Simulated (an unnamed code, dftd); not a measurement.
Species: BHF₂, charge 0, singlet. BHF2 (difluoroborane, SMILES B(F)F).
B3LYP-D3(BJ)/def2-TZVP minimum from the unnamed code:
```xyz
4

B     -0.2503    -0.3737     0.0914
H     -0.8975    -1.3400     0.3279
F      0.9022    -0.1653     0.6953
F     -0.6634     0.5218    -0.7826
```

Quantity: enthalpy of formation at 298 K (by atomisation, with harmonic B3LYP-D3(BJ) thermal terms and the atoms' measured values of the G2/97 table; no spin-orbit terms), in kcal/mol. Open shells are spin-unrestricted; no spin-orbit coupling. Correlated methods leave the cores frozen. Rows without X2C or -DK are non-relativistic. CBS(X,Y): correlation extrapolated as X^-3, Hartree-Fock from the larger set (Q,5: extrapolated as (X+1)exp(-9√X)). A bracket is a step between two methods taken in the basis named. Functionals run without relativity, which enters their misses. 'core' is core correlation in cc-pwCVTZ, 'X2C' scalar relativity in cc-pVTZ-DK, both at CCSD(T). Where a partner has so few electrons that a lower coupled-cluster level is exact, that level stands in.

```tsv
level	program	enthalpy of formation at 298 K (kcal/mol)	difference against the last row
PBE0-D4/def2-TZVPD	unnamed code + dftd4	-172.0	3.6
r2SCANh/def2-TZVPD	unnamed code	-172.6	3.0
CAM-B3LYP-D3(BJ)/def2-TZVPD	unnamed code + dftd3	-178.2	-2.6
CAM-B3LYP-D4/def2-TZVPD	unnamed code + dftd4	-178.3	-2.7
MP2/cc-pVQZ	unnamed code	-189.0	-13.4
CCSD(T)/cc-pVDZ	unnamed code	-141.4	34.2
CCSD(T)/cc-pVTZ	unnamed code	-166.3	9.3
CCSDT(Q)/cc-pVDZ	unnamed code	-141.7	33.9
CCSD(T)/CBS(cc-pVQZ,cc-pV5Z) + [CCSDT(Q) - CCSD(T)]/cc-pVDZ + core + X2C	unnamed code	-175.6	0.0
```
